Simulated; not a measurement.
The numbers below are computed, except where a source is named.
Exchange energies: the exact (Fock) value of the Kohn-Sham orbitals and density-functional approximations, as 100 (|E| - |E exact|)/|E exact|, negative where the magnitude is too small. Species: Nd19+ [Kr] 4d5; Si2+ [Ne] 3s2; Rg [Rn] 5f14 6d10 7s1; Mn [Ar] 3d5 4s2; Xe3+ [Kr] 4d10 5s2 5p3. Code: a radial shooting solver on a logarithmic mesh with Libxc functionals. Model: non-relativistic Kohn-Sham, PBE, spin-polarised, spherical densities, point nucleus. Every spin shell is full or empty, so the densities are truly spherical. Functionals are evaluated on that one density, not self-consistently.

functional          Nd19+      Si2+        Rg        Mn      Xe3+
exact (hartree)  -195.368  -19.7436  -586.915  -50.8762  -178.151
LDA                 -4.83     -8.33     -3.29     -6.41     -4.73
PBEsol              -2.27     -3.57     -1.60     -2.76     -2.22
revPBE              -0.32     +0.01     -0.29     +0.02     -0.30
RPBE                -0.27     +0.17     -0.26     +0.13     -0.25
PW91                -0.07     -0.05     +0.01     +0.18     -0.02
PW86                -0.29     +0.69     -0.52     +0.50     -0.24
SOGGA               -2.29     -3.62     -1.60     -2.78     -2.23
G96                 +0.34     +0.13     +0.45     +0.41     +0.35
EV93                -0.30     +1.62     -0.61     +0.70     -0.34
APBE                +0.24     +0.74     +0.15     +0.74     +0.28
TPSS                -0.36     +0.33     -0.52     +0.26     -0.32
SCAN                +0.12     +0.28     -0.06     +0.40     +0.14

Run times: 5 timed runs behind this needed 0.19 to 0.54 s of wall time each (median 0.27 s), on one thread (processor not recorded).
